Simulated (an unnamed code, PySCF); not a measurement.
Dimer: H2 (SMILES [H][H]) (first 2 atoms) with C3H6O (SMILES CC(C)=O); geometry from B3LYP-D3(BJ)/def2-TZVP, rigid monomers moved along the line of their centres of mass till H2···O6 is 2.33 Å.
(charge 0, multiplicity 1):
```xyz
12

H     -0.348    -0.232    -0.370
H     -0.255    -0.432     0.342
C      0.437    -0.305     4.889
C      0.247    -0.006     3.418
C      0.309     1.449     3.014
O      0.056    -0.886     2.611
H      1.428     0.024     5.211
H     -0.290     0.249     5.486
H      0.329    -1.372     5.070
H      0.211     1.546     1.936
H     -0.493     2.006     3.506
H      1.251     1.895     3.343
```

Counterpoise-corrected where a basis set is named; no monomer relaxation.

Cores are frozen in the correlated methods.

The values were computed with the unnamed code; PySCF for the dispersion terms. Each number belongs to the level named beside it.

PBE/def2-TZVPPD gives -1.7 kJ/mol for the interaction energy.

Question: How do the other levels lie against it? Give each less PBE: PBE-D3(BJ)/def2-TZVPPD, r2SCAN/def2-TZVPPD, B3LYP/def2-TZVPPD, wB97M-V/def2-TZVPPD, MP2/aug-cc-pVDZ, CCSD(T)/aug-cc-pVDZ.

Answer: PBE-D3(BJ)/def2-TZVPPD -2.0; r2SCAN/def2-TZVPPD 0.8; B3LYP/def2-TZVPPD 2.1; wB97M-V/def2-TZVPPD -0.4; MP2/aug-cc-pVDZ 0.9; CCSD(T)/aug-cc-pVDZ 0.8 kJ/mol. 4 of 6 lie above PBE; the widest gap is to B3LYP/def2-TZVPPD.
